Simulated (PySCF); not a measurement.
Electron correlation in Rn (radon, neutral)

[Xe] 4f14 5d10 6s1 6p6 6d1, high-spin 3D determinant (an excited configuration). All numbers are calculated (PySCF 2.14, a scalar-relativistic core potential, in aug-cc-pVTZ-PP with one added diffuse shell each of d, f type with ECP60MDF (6s5p5d3f, 67 functions)). Frozen: 5s2 5p6 5d10; 8 electrons correlated.

MP2 pair energies summed by pair of shells (mhartree):

```
 pair   energy  share (%)
6p-6p  -149.49       75.4
6p-6d   -32.05       16.2
6s-6p   -16.44        8.3
6s-6d    -0.32        0.2
```

Total MP2 correlation energy: -198.31 mhartree.

Same-spin part -33.35 and opposite-spin part -164.95 mhartree; SCS-MP2 scales them by 1/3 and 6/5 to -209.06 mhartree.
